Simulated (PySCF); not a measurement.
Isomers of C5H8BFO2 and their computed core-level spectra.

Level of theory: delta-SCF UKS SCAN, pcX-2 on the ionised atom, pcseg-1 elsewhere, spin-free X2C (PySCF). Geometries: PBE0-D3(BJ)/def2-SVP; isolated species, one conformer each.

Line lists (1s up to Mg, 2p3/2 beyond; areas count atoms within a level, one atom standing for each set equivalent by bonding):
1. B 1s: 197.13 eV; C 1s: 290.13 (area 1), 290.36 (area 1), 290.72 (area 1), 290.74 (area 1), 292.83 (area 1) eV; O 1s: 539.02 eV; F 1s: 691.98 eV
2. B 1s: 197.00 eV; C 1s: 289.68 (area 1), 290.17 (area 1), 290.91 (area 1), 290.92 (area 1), 292.58 (area 1) eV; O 1s: 538.70 eV; F 1s: 693.35 eV
3. B 1s: 196.72 eV; C 1s: 290.31 (area 1), 290.74 (area 1), 292.48 (area 2), 292.84 (area 1) eV; O 1s: 538.48 eV; F 1s: 692.29 eV
4. B 1s: 197.38 eV; C 1s: 290.63 (area 1), 291.01 (area 1), 291.44 (area 1), 292.58 (area 1), 294.72 (area 1) eV; O 1s: 538.85 (area 1), 539.04 (area 1) eV; F 1s: 692.67 eV

Structures:
A. `F[C@@H]1C[C@@H]1B1OCCO1`
B. `OB(O)C1=C[C@@H](F)CC1`
C. `C=C[C@@H]1COBO[C@@H]1F`
D. `C(B(O)O)C(/C=C\F)=C`

Problem. Which list belongs to which compound?

Solution. 
- 1 = B: another candidate has the same counts of sites, so positions decide. B 1s: 197.13 three-coordinate boron; C 1s: 290.13 fully substituted alkene carbon, 290.36 alkene CH carbon, 290.72 allylic carbon, 290.74 ring CH2 carbon, 292.83 sp3 C–F carbon; O 1s: 539.02 boron-bound oxygen (×2); F 1s: 691.98 alkyl fluorine.
- 2 = D: another candidate has the same counts of sites, so positions decide. B 1s: 197.00 three-coordinate boron; C 1s: 289.68 terminal =CH2 carbon, 290.17 sp3 carbon bound to boron, 290.91 alkene CH carbon, 290.92 fully substituted alkene carbon, 292.58 vinylic C–F carbon; O 1s: 538.70 boron-bound oxygen (×2); F 1s: 693.35 vinyl fluorine.
- 3 = A: no other candidate has these counts of sites. B 1s: 196.72 three-coordinate boron; C 1s: 290.31 sp3 carbon bound to boron, 290.74 three-membered-ring carbon, 292.48 sp3 carbon bound to oxygen (×2), 292.84 sp3 C–F carbon; O 1s: 538.48 boron-bound oxygen (×2); F 1s: 692.29 alkyl fluorine.
- 4 = C: no other candidate has these counts of sites. B 1s: 197.38 three-coordinate boron; C 1s: 290.63 terminal =CH2 carbon, 291.01 alkene CH carbon, 291.44 allylic carbon, 292.58 sp3 carbon bound to oxygen, 294.72 sp3 C–F carbon; O 1s: 538.85 boron-bound oxygen, 539.04 boron-bound oxygen; F 1s: 692.67 alkyl fluorine.

2 of these hole states are spin-contaminated (⟨S²⟩ up to 0.91, against 0.75; counted from 0.85) and less certain.

Time and hardware: 4 timed runs behind this (inputs of 17 atoms) needed 92 s to 2.2 min of wall time each, on one thread of Arm Neoverse V1 or Arm Neoverse V2. The hosts were shared with other jobs.
